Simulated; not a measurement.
Results of a calculation; reference values are marked as such.
The tungsten ion W2+, configuration [Xe] 4f14 5d4.

Code: a radial shooting solver on a logarithmic mesh with Libxc functionals. Model: scalar-relativistic Kohn-Sham, exchange-only LDA, spin-polarised, spherical densities, point nucleus; open shells are filled with parallel spins first (spin-orbit coupling, left out, can overturn this in heavy ions).

Energy parts (Ry):
| part | energy |
|---|---|
| total | -32249.4853 |
| kinetic | 35544.6859 |
| electron-nucleus | -79702.8214 |
| Hartree | 12519.3873 |
| exchange | -610.7371 |

Orbitals (lengths in bohr, moments of r in powers of bohr; <r^-3> diverges for s and p1/2):
| orbital | occ. | eigenvalue (Ry) | <1/r> | <r^-3> |
|---|---|---|---|---|
| 1s down | 1 | -5104.689 | 87.05 | - |
| 1s up | 1 | -5104.688 | 87.05 | - |
| 2s up | 1 | -881.9875 | 20.35 | - |
| 2s down | 1 | -881.9752 | 20.35 | - |
| 2p up | 3 | -771.7292 | 18.44 | 19740 |
| 2p down | 3 | -771.7191 | 18.44 | 19740 |
| 3s up | 1 | -203.8906 | 7.533 | - |
| 3s down | 1 | -203.8864 | 7.533 | - |
| 3p up | 3 | -171.2468 | 6.956 | 4400 |
| 3p down | 3 | -171.2422 | 6.956 | 4400 |
| 3d up | 5 | -133.6425 | 6.575 | 565.6 |
| 3d down | 5 | -133.6345 | 6.575 | 565.5 |
| 4s up | 1 | -42.84924 | 3.205 | - |
| 4s down | 1 | -42.83838 | 3.205 | - |
| 4p up | 3 | -32.13810 | 2.911 | 1025 |
| 4p down | 3 | -32.12697 | 2.911 | 1025 |
| 4d up | 5 | -18.56518 | 2.589 | 112.6 |
| 4d down | 5 | -18.55075 | 2.590 | 112.7 |
| 5s up | 1 | -6.95392 | 1.249 | - |
| 5s down | 1 | -6.81773 | 1.261 | - |
| 5p up | 3 | -4.33753 | 1.047 | 146.1 |
| 5p down | 3 | -4.15403 | 1.062 | 151.6 |
| 4f up | 7 | -3.52583 | 2.078 | 19.00 |
| 4f down | 7 | -3.49274 | 2.089 | 19.17 |
| 5d up | 4 | -1.48099 | 0.6826 | 7.438 |
| 6s up | 0 | -1.44871 | 0.4597 | - |
| 5d down | 0 | -1.21840 | 0.6940 | 7.896 |
| 6s down | 0 | -1.18363 | 0.4420 | - |
| 6p up | 0 | -0.96576 | 0.3683 | 17.96 |
| 6p down | 0 | -0.75749 | 0.3326 | 13.51 |

The highest occupied level is 5d up at -20.150 eV. For comparison, the ionisation energy in NIST's Atomic Spectra Database is 26.0 eV (semi-empirical). In exact Kohn-Sham theory the highest level is minus the ionisation energy, but local and semilocal functionals leave it too shallow, through self-interaction and a potential that decays too fast; potentials with the right tail come closer.

Run time: the calculation behind this needed 0.29 s of wall time on one thread (processor not recorded).
